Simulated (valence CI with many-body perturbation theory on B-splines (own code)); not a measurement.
Ac50+: one-electron terms

Calculated by configuration interaction combined with many-body perturbation theory (CI+MBPT): three valence electrons over a frozen Dirac-Fock core [Kr], radial functions for each j: 9 s, 9 p, 10 d, 8 f, 5 g, 3 h, 1 i, with the one-electron correlation potential Σ1, the two-electron term Σ2, the three-electron term Σ3, Breit, model QED; selected CI, second order for the rest (own B-spline code, finite nucleus).

The last digits are not significant, and no measured levels were compared; by estimate large intervals hold to a few tenths of a per cent, small ones and those within an open d or f shell to about a per cent. Only levels of the ground parity were solved; by the run's estimate the other parity begins above the list, which can be wrong where configurations are misplaced.

These are the spectroscopic orbitals of the CI (the correlating ones are not listed), shaped by the core and the other valence electrons. h is the expectation value of the core's Dirac-Fock operator, without the valence repulsion; Σ1 is computed up to l = 3 at one energy for each symmetry, that of its lowest orbital but kept below the first core excitation, so for empty shells it is not the orbital's own correlation shift; Breit and QED include the response of the core.

```tsv
Orbital	h (hartree)	Σ1 (cm⁻¹)	Breit (cm⁻¹)	QED (cm⁻¹)	⟨r⟩ (bohr)
5s1/2	-76.444	-12830	12280	9320	0.5340
6s1/2	-50.098	-5171	6464	4996	0.8126
7s1/2	-35.404	-2717	3760	2971	1.151
5p1/2	-73.854	-13267	18913	852	0.5355
6p1/2	-48.687	-5486	10179	471	0.8188
7p1/2	-34.552	-2922	5963	285	1.162
5p3/2	-69.782	-11063	10141	1451	0.5688
6p3/2	-46.499	-4784	5571	806	0.8586
7p3/2	-33.239	-2599	3751	489	1.209
4d3/2	-109.53	-25178	19292	-1505	0.3180
5d3/2	-65.817	-12577	8653	-553	0.5630
6d3/2	-44.34	-5779	4725	-289	0.8637
4d5/2	-107.62	-23923	12037	-503	0.3249
5d5/2	-64.955	-12244	5477	-119	0.5713
6d5/2	-43.867	-5591	3010	-54.3	0.8737
4f5/2	-98.092	-49467	6539	-1441	0.2945
5f5/2	-60.84	-12357	3020	-551	0.5520
4f7/2	-97.533	-42086	2019	-1027	0.2974
5f7/2	-60.575	-11738	1052	-364	0.5552
5g7/2	-57.527		-57.2	-277	0.5103
5g9/2	-57.428		-595	-196	0.5119
```

Among the shells of the start configuration 4d3, Σ1 is largest in size for 4d3/2, where it is 0.10 % of h.

Lowest root of each symmetry, sizes in configuration state functions:

```
   J  Parity  Roots  Reference  Variational  Second order  Change by selected CI (cm⁻¹)  Change by second order (cm⁻¹)
 1/2    even      2         37         3369          5102                         -2938                             -2
 3/2    even      5         66         6443          8962                         -3105                             -1
 5/2    even      5         80         7801         11852                         -2160                             -1
 7/2    even      3         77         7398         13344                         -2788                             -3
 9/2    even      3         66         6741         12424                         -2814                             -2
11/2    even      1         44         4687         11115                         -2884                             -3
```

The calculation behind this took 58 s on one thread of Arm Neoverse V1. The host was shared, so the time is rough.
